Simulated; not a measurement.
Results of a calculation; reference values are marked as such.
Species: At. Configuration: [Hg] 6p5 (the NIST ground configuration). Code: a radial shooting solver on a logarithmic mesh with Libxc functionals. Model: scalar-relativistic Kohn-Sham, r2SCAN, spin-polarised, spherical densities, finite nucleus; open shells are filled with parallel spins first (spin-orbit coupling, left out, can overturn this in heavy ions); meta-GGA in the generalised Kohn-Sham scheme; Fermi nuclear charge, rms radius 5.5391 fm.

Local quantities along the radius. ELF = 1/(1 + alpha^2) is the electron localisation function; alpha = (tau - tau_W)/tau_unif compares the Pauli kinetic energy density with that of the uniform gas (summed over spins). tau is taken from the large components.

```
   r/bohr * ELF (the largest magnitude, 1, reaches the edge; | marks zero)
0.0009338 |                                                      *
 0.001266 |                                                      *
 0.001715 |                                                      *
 0.002325 |                                                      *
 0.003176 |                                                      *
 0.004304 |                                                      *
 0.005833 |                                                     *
 0.007905 |                                                    *
  0.01071 |                                                *
  0.01452 |                                 *
  0.01968 |                   *
  0.02667 |                     *
  0.03614 |                                   *
  0.04899 |                                       *
  0.06639 |                           *
   0.0907 |                   *
   0.1229 |                                   *
   0.1666 |                                  *
   0.2258 |               *
    0.306 |                                 *
   0.4147 |                                    *
    0.562 |                  *
   0.7617 |                            *
    1.032 |                                  *
    1.399 |                    *
    1.911 |                         *
     2.59 |                                      *
    3.511 |                                *
    4.758 |            *
    6.448 |*
    8.739 *
```

On this mesh the ELF has minima near r = 0.023, 0.078, 0.23, 0.65, 1.6 bohr, which separate the shells, and maxima near 0.049 (0.74), 0.14 (0.71), 0.36 (0.72), 0.89 (0.66), 2.6 (0.70).

The calculation behind this needed 0.36 s of wall time on one thread of Arm Neoverse N1. The host was shared, so the time is rough.
